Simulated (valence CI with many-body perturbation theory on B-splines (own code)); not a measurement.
# E1 transitions of Es¹⁷⁺

Method: configuration interaction combined with many-body perturbation theory (CI+MBPT): four valence electrons over a frozen Dirac-Fock core [Xe] 4f14 5d10, radial functions for each j: 7 s, 7 p, 7 d, 7 f, 4 g, 2 h, with the one-electron correlation potential Σ1, the two-electron term Σ2, the three-electron term Σ3, Breit, model QED; selected CI, second order for the rest, scaled by the run's own slope (own B-spline code, finite nucleus).

No measured spectrum was set against this ion. As an estimate, terms of the open shell hold to a few per cent of their energy, and close levels can change places; configurations with another count of f electrons can be misplaced by thousands of cm⁻¹.

Lines 151 to 200 of 474 in falling wavelength, among levels below 491810 cm⁻¹, chosen from the strongest by gf and those to the six lowest levels. Wavelengths and rates use the calculated energies, so an error of 2000 cm⁻¹ moves a line at 418.3 Å by 0.84 % and its rate by three times that or more. Electric multipoles are in the length gauge, E1 and E2 with the static RPA response of the core. Weak lines are less certain than strong ones. Lines between different terms over intervals too small for the method are left out, as are lines whose strength nearly cancels. Where a level lies close to another of its J and parity, the split of strength between their lines is uncertain. The highest levels of a list are the least certain.

Levels are named by their leading jj configuration (3d3/2^4 stands for four electrons in 3d with j = 3/2), which in mixed levels can hold well under half, so a name can repeat and another be missing. Letters in brackets count levels of one name in rising energy.

| λ vac (Å) | Upper | Lower | A (s⁻¹) | log gf | Branch % |
| --- | --- | --- | --- | --- | --- |
| 418.3 | (5f5/2 5f7/2 6s 6p1/2) J=4 [c] | (5f5/2 5f7/2 6s^2) J=3 | 5.06e+08 | -0.92 | 36.0 |
| 418.3 | (5f7/2^2 6s 6p1/2) J=3 [a] | (5f7/2 6s^2 6p1/2) J=4 | 6.60e+08 | -0.92 | 29.1 |
| 418.3 | (5f5/2^2 5f7/2 6p1/2) J=6 [b] | (5f5/2 5f7/2^2 6s) J=5 [a] | 1.35e+08 | -1.34 | 2.4 |
| 418.1 | (5f5/2 5f7/2^2 6s) J=1 [b] | (5f5/2^2 6s^2) J=0 | 7.29e+08 | -1.24 | 73.7 |
| 417.7 | (5f5/2^2 5f7/2^2) J=5 [a] | (5f5/2 5f7/2^2 6s) J=5 [a] | 2.15e+08 | -1.21 | 14.6 |
| 417.3 | (5f5/2 5f7/2^2 6s) J=3 [a] | (5f5/2 5f7/2 6s^2) J=4 | 1.49e+08 | -1.57 | 21.7 |
| 417.1 | (5f5/2^2 5f7/2 6p1/2) J=5 [c] | (5f5/2^2 5f7/2 6s) J=4 [c] | 1.02e+08 | -1.53 | 1.7 |
| 416.8 | (5f5/2^2 5f7/2 6p1/2) J=7 | (5f5/2^2 5f7/2 6s) J=6 [b] | 1.64e+09 | -0.19 | 25.2 |
| 416.7 | (5f5/2^2 5f7/2 6p1/2) J=3 [b] | (5f5/2 5f7/2 6s 6p1/2) J=3 [a] | 2.13e+08 | -1.41 | 6.3 |
| 416.3 | (5f5/2^2 6s 6p1/2) J=4 [b] | (5f5/2^2 6s^2) J=4 | 1.37e+09 | -0.50 | 83.5 |
| 416.2 | (5f5/2^2 5f7/2 6p1/2) J=6 [a] | (5f5/2^2 5f7/2 6s) J=5 [a] | 1.57e+09 | -0.28 | 22.4 |
| 415.8 | (5f5/2 5f7/2 6s 6p1/2) J=5 [b] | (5f5/2 5f7/2 6s^2) J=4 | 7.77e+08 | -0.65 | 30.2 |
| 415.7 | (5f5/2^2 5f7/2^2) J=4 [b] | (5f5/2^2 5f7/2 6s) J=3 [c] | 1.51e+08 | -1.45 | 6.0 |
| 415.6 | (5f7/2^2 6s 6p1/2) J=1 [b] | (5f7/2^2 6s^2) J=0 | 2.59e+09 | -0.70 | 76.8 |
| 415.6 | (5f5/2^2 5f7/2 6s) J=1 [b] | (5f5/2^2 6s^2) J=2 | 1.21e+09 | -1.03 | 84.5 |
| 415.4 | (5f5/2^2 5f7/2 6p1/2) J=1 | (5f5/2^2 5f7/2 6s) J=2 [c] | 3.84e+08 | -1.53 | 6.4 |
| 415.4 | (5f5/2^2 5f7/2 6p1/2) J=3 [a] | (5f5/2^2 5f7/2 6s) J=4 [c] | 3.11e+08 | -1.25 | 5.6 |
| 414.8 | (5f5/2^2 5f7/2 6p1/2) J=7 | (5f5/2 5f7/2^2 6s) J=8 [a] | 2.50e+08 | -1.01 | 3.9 |
| 414.7 | (5f5/2^2 5f7/2 6p1/2) J=5 [c] | (5f5/2 5f7/2 6s 6p1/2) J=5 [a] | 1.11e+08 | -1.50 | 1.9 |
| 414.5 | (5f5/2^2 5f7/2 6p1/2) J=3 [a] | (5f5/2^2 5f7/2 6s) J=3 [b] | 2.96e+08 | -1.27 | 5.4 |
| 414.5 | (5f5/2 5f7/2 6s 6p1/2) J=4 [c] | (5f5/2 5f7/2 6s^2) J=4 | 6.84e+08 | -0.80 | 48.6 |
| 414.4 | (5f5/2 5f7/2^2 6s) J=3 [e] | (5f7/2^2 6s^2) J=2 | 7.52e+08 | -0.87 | 67.0 |
| 414.4 | (5f5/2 5f7/2 6s 6p1/2) J=3 [a] | (5f5/2^2 6s^2) J=2 | 8.04e+08 | -0.84 | 68.2 |
| 414.4 | (5f5/2^2 5f7/2 6p1/2) J=5 [c] | (5f5/2^2 5f7/2 6s) J=6 [b] | 1.70e+08 | -1.32 | 2.9 |
| 414.3 | (5f5/2 5f7/2 6s 6p1/2) J=0 | (5f5/2 5f7/2 6s^2) J=1 | 2.55e+09 | -1.18 | 100.0 |
| 414.2 | (5f5/2 5f7/2 6s 6p1/2) J=5 [c] | (5f5/2 5f7/2 6s^2) J=4 | 1.16e+09 | -0.49 | 49.6 |
| 414.2 | (5f5/2 5f7/2^2 6s) J=4 [b] | (5f5/2 5f7/2 6s^2) J=3 | 1.10e+08 | -1.60 | 9.4 |
| 414.1 | (5f5/2^2 5f7/2 6p1/2) J=1 | (5f5/2^2 5f7/2 6s) J=1 [a] | 4.21e+08 | -1.49 | 7.0 |
| 413.6 | (5f5/2^2 5f7/2^2) J=8 | (5f5/2 5f7/2^2 6s) J=8 [a] | 9.19e+07 | -1.40 | 19.1 |
| 413.4 | (5f5/2^2 5f7/2 6s) J=4 [d] | (5f5/2 5f7/2 6s^2) J=5 | 3.04e+08 | -1.15 | 61.5 |
| 413.3 | (5f5/2 5f7/2 6s 6p1/2) J=6 [c] | (5f5/2 5f7/2 6s^2) J=6 | 1.88e+09 | -0.20 | 91.9 |
| 413.2 | (5f5/2 5f7/2 6s 6p1/2) J=3 [b] | (5f5/2 5f7/2 6s^2) J=3 | 1.96e+08 | -1.46 | 9.5 |
| 413.1 | (5f5/2^2 5f7/2 6s) J=4 [b] | (5f5/2^2 6s^2) J=4 | 8.90e+08 | -0.69 | 89.0 |
| 413.0 | (5f5/2 6s 6p1/2^2) J=3 | (5f5/2 6s^2 6p1/2) J=2 | 1.27e+09 | -0.64 | 50.4 |
| 412.8 | (5f5/2^3 6p1/2) J=3 | (5f5/2^2 5f7/2 6s) J=2 [b] | 1.10e+09 | -0.70 | 17.6 |
| 412.7 | (5f5/2^2 5f7/2 6p1/2) J=5 [a] | (5f5/2^2 5f7/2 6s) J=5 [a] | 9.47e+08 | -0.58 | 23.5 |
| 412.6 | (5f5/2^3 5f7/2) J=2 [a] | (5f5/2^3 6s) J=2 [b] | 2.78e+08 | -1.45 | 14.2 |
| 412.5 | (5f5/2^2 5f7/2^2) J=2 [b] | (5f5/2^2 5f7/2 6s) J=3 [c] | 4.54e+08 | -1.24 | 15.9 |
| 412.2 | (5f5/2^2 5f7/2 6p1/2) J=5 [c] | (5f5/2^2 5f7/2 6s) J=4 [b] | 2.53e+08 | -1.15 | 4.3 |
| 412.0 | (5f5/2^2 5f7/2^2) J=4 [b] | (5f5/2^2 5f7/2 6s) J=3 [b] | 1.66e+08 | -1.42 | 6.5 |
| 411.8 | (5f5/2^2 5f7/2 6p1/2) J=3 [a] | (5f5/2^2 5f7/2 6s) J=2 [c] | 2.38e+08 | -1.37 | 4.3 |
| 411.7 | (5f7/2^3 6s) J=6 | (5f7/2^2 6s^2) J=6 | 3.92e+08 | -0.89 | 66.6 |
| 411.5 | (5f7/2^3 6s) J=4 [a] | (5f7/2^2 6s^2) J=4 | 8.41e+08 | -0.72 | 84.4 |
| 411.5 | (5f5/2^2 5f7/2^2) J=4 [a] | (5f5/2^2 5f7/2 6s) J=4 [b] | 1.62e+08 | -1.43 | 10.5 |
| 411.3 | (5f5/2 5f7/2 6s 6p1/2) J=4 [b] | (5f5/2 5f7/2 6s^2) J=5 | 7.02e+08 | -0.80 | 42.1 |
| 411.3 | (5f5/2 5f7/2 6s 6p1/2) J=2 [c] | (5f5/2 6s^2 6p1/2) J=3 | 7.50e+07 | -2.02 | 5.0 |
| 411.2 | (5f5/2^2 5f7/2 6p1/2) J=4 | (5f5/2^2 5f7/2 6s) J=5 [b] | 1.38e+09 | -0.50 | 24.0 |
| 411.0 | (5f5/2^2 5f7/2^2) J=2 [a] | (5f5/2^2 5f7/2 6s) J=1 [a] | 7.07e+08 | -1.05 | 14.5 |
| 410.7 | (5f5/2 5f7/2 6s 6p1/2) J=5 [a] | (5f5/2^2 6s^2) J=4 | 5.37e+08 | -0.83 | 63.4 |
| 410.7 | (5f5/2 5f7/2^2 6s) J=4 [c] | (5f5/2 5f7/2 6s^2) J=3 | 3.89e+08 | -1.05 | 33.2 |

(1) How does gf follow from A for the line at 415.8 Å?

## Answers

(1) gf = 1.4992 × (2J+1)_upper × A / σ², with σ = 240502 cm⁻¹ and 2J+1 = 11: gf = 0.222.

Timing: the calculation behind this took 5.1 min (wall time) on one thread of Intel Xeon at 2.3 GHz. The host was shared, so the time is rough.
